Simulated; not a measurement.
Cost against result

Saddle point of CH₅BClN, singlet (CH₅BClN ([CH3][NH][BH][Cl]) → CH₄BN ([BH][N][CH3]) + HCl; bonds formed: Cl2–H5; bonds broken: B1–Cl2, N3–H5), PBE0-D4/def2-TZVP structure:

B1  (-1.043, -0.682, 0.616)
Cl2  (-2.539, 0.721, -0.857)
N3  (-0.057, -0.074, 0.070)
C4  (1.342, 0.153, -0.075)
H5  (-1.044, 0.557, -0.610)
H6  (-1.809, -1.336, 1.219)
H7  (1.579, 1.195, 0.151)
H8  (1.651, -0.045, -1.104)
H9  (1.921, -0.489, 0.591)
(Å)

Barriers are electronic and count from the start structure reached by relaxing down the imaginary mode.

Computed with an electronic-structure code (basis: as named in each row); correlated methods freeze the cores. B3LYP uses VWN-RPA correlation. Extrapolation: Hartree–Fock as exp(−7.88 √X), correlation as X^−2.97.

Times are rough, for one single point on 4 threads of a shared host (Intel Xeon).

The estimate by CCSD(T) at an estimated basis limit (MP2 extrapolated from triple and quadruple zeta, plus CCSD(T) − MP2 in triple zeta) is 68.31 kcal/mol.

| method | basis | time (s) | barrier (kcal/mol) | method less estimate |
| --- | --- | --- | --- | --- |
| HF | STO-3G | under 1 | 101.91 | 33.60 |
| PBE-D4 | STO-3G | under 1 | 76.20 | 7.89 |
| SPW92 | def2-SVP | under 1 | 62.49 | -5.82 |
| B3LYP-D4 | 6-31G | 1 | 65.71 | -2.60 |
| PBE-D4 | def2-SVP | 1 | 62.39 | -5.92 |
| PBE0-D4 | def2-SVP | 1 | 67.89 | -0.42 |
| SPW92 | def2-TZVPP | 2 | 61.59 | -6.72 |
| PBE-D4 | def2-TZVPP | 3 | 61.81 | -6.50 |
| BLYP-D4 | def2-TZVPP | 3 | 60.24 | -8.07 |
| B3LYP-D4 | def2-TZVPP | 4 | 64.93 | -3.38 |
| BHLYP-D4 | def2-TZVPP | 4 | 70.92 | 2.61 |
| PBE0-D4 | def2-TZVPP | 4 | 67.12 | -1.19 |
| CCSD(T) | def2-SVP | 4 | 72.49 | 4.18 |
| CAM-B3LYP-D4 | def2-TZVPP | 4 | 67.81 | -0.50 |
| wB97M-V | def2-SVP | 4 | 68.72 | 0.41 |
| r2SCAN-D4 | def2-TZVPP | 5 | 65.17 | -3.14 |
| r2SCAN0-D4 | def2-TZVPP | 5 | 68.79 | 0.48 |
| RPA on PBE | def2-TZVPP | 6 | 69.15 | 0.84 |
| PBE-QIDH | def2-TZVPP | 7 | 70.30 | 1.99 |
| B2PLYP | def2-TZVPP | 8 | 66.79 | -1.52 |
| B97M-V | def2-TZVPP | 8 | 68.67 | 0.36 |
| wB97X-V | def2-TZVPP | 8 | 69.95 | 1.64 |
| wB97M-V | def2-TZVPP | 9 | 68.02 | -0.29 |
| MP2 | def2-QZVPP | 24 | 67.35 | -0.96 |
| CCSD(T) | def2-TZVPP | 54 | 69.50 | 1.19 |

All methods are single points on the PBE0-D4 structures.

The T1 diagnostic stays at or below 0.015.

Labels in which every atom is bracketed show which atoms are joined, not bond orders.
